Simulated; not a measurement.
`[OH][Zn][NH]B[SiH3]` + BH₃ → `BB[SiH3]` + `[NH2][Zn][OH]`  (formal exchange of groups at a B–N bond)

Program: an electronic-structure code. Geometries: PBE0-D4/def2-TZVP. ΔE: electronic, gas phase. CCSD(T)/CBS is the MP2 limit (def2-TZVPP, def2-QZVPP) plus CCSD(T) − MP2 in def2-TZVPP, frozen cores. This one scheme is used for every species. DFT in def2-TZVPP. Scalar relativity is left out up to krypton. One conformer a species, not always the lowest.

| level | ΔE (kJ/mol) | difference from CCSD(T)/CBS |
| --- | --- | --- |
| PBE-D4 | 125.1 | -18.9 |
| PBE | 120.1 | -23.9 |
| r2SCAN | 129.3 | -14.7 |
| MP2/def2-SVP | 191.1 | 47.1 |
| CCSD(T)/def2-SVP | 187.1 | 43.1 |
| MP2/def2-TZVPP | 153.2 | 9.2 |
| HF/def2-QZVPP | 145.8 | 1.8 |
| MP2/def2-QZVPP | 149.4 | 5.4 |
| HF/CBS(def2) | 145.7 | 1.7 |
| CCSD/CBS(def2) | 140.9 | -3.1 |
| CCSD(T)/CBS | 144.0 | 0 |

Largest T1 diagnostic among the species: 0.017.

The D4 term adds +7.9 kJ/mol with B3LYP and +4.3 kJ/mol with PBE0; it sums over pairs of atoms, weighted by their polarisabilities, and B3LYP, whose exchange is more repulsive, gets the larger term. From PBE to PBE0 (25 % exact exchange), in def2-TZVPP and without D4, ΔE moves by +9.2 kJ/mol.

CCSD(T)/CBS has its own doubt, a few kJ/mol, so smaller differences from it don't rank the levels.

B3LYP here is the variant with VWN-RPA as its local correlation; programs differ in this.

Wall-clock times of runs on species here (4 to 11 atoms): CCSD(T)/def2-SVP single point (2 runs), 0.3 to 1.1 s each on 2 threads; PBE0-D4/def2-TZVP vibrational analysis (4 runs), 3.5 s to 5.6 min each on 2 to 4 threads. They ran on Arm Neoverse N1 or Intel Xeon Platinum 8581C (where recorded). Some hosts were shared with other jobs. The program was a development build.
